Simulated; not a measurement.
Gas-phase electronic energies from the program, PBE0-D4/def2-TZVP geometries. CCSD(T)/CBS adds triple-zeta CCSD(T) − MP2 to the extrapolated MP2 energy (def2 sets, frozen cores). This one scheme is used for every species. Functionals use def2-TZVPP. B3LYP here is the variant with VWN-RPA as its local correlation; programs differ in this. def2 core potentials past Kr. For Sb outer-core shells are correlated without core-valence functions, which leaves a few kJ/mol of doubt a bond. One conformer a species, not always the lowest.

Consider the substitution at a C–N bond: `C=NC[O][SbH2]` + NH₃ → `NC[O][SbH2]` + `C=N`.

Q: Is it downhill or uphill in electronic energy at CCSD(T)/CBS, and by how much? (An estimate is asked.)

A: the program gave: Uphill: ΔE = +14.3 kJ/mol.

Q: What do these levels give: B3LYP-D4, ωB97X-V, ωB97M-V, HF/def2-QZVPP, MP2/def2-QZVPP, SCS-MP2/def2-QZVPP? (An estimate is asked.)

A: Computed: B3LYP-D4 14.0, ωB97X-V 11.0, ωB97M-V 10.6, HF/def2-QZVPP 7.7, MP2/def2-QZVPP 16.7, SCS-MP2/def2-QZVPP 13.6 kJ/mol.

Largest T1 diagnostic among the species: 0.014.

In def2-TZVPP, CCSD(T) changes the Hartree–Fock value by +6.0 kJ/mol (the triples alone add +1.5 kJ/mol) and MP2 changes it by +8.7 kJ/mol. The D4 term adds +3.6 kJ/mol with B3LYP and +2.3 kJ/mol with PBE0; it sums over pairs of atoms, weighted by their polarisabilities, and B3LYP, whose exchange is more repulsive, gets the larger term.

Wall-clock times of runs on species here (4 to 11 atoms): PBE0-D4/def2-TZVPP single point (4 runs), 0.46 to 2.8 s each; CCSD(T)/def2-TZVPP single point (4 runs), 1.6 s to 4.2 min each. They ran on 2 to 4 threads of various AMD EPYC and Arm Neoverse processors (where recorded). Some hosts were shared with other jobs. The program was a development build.
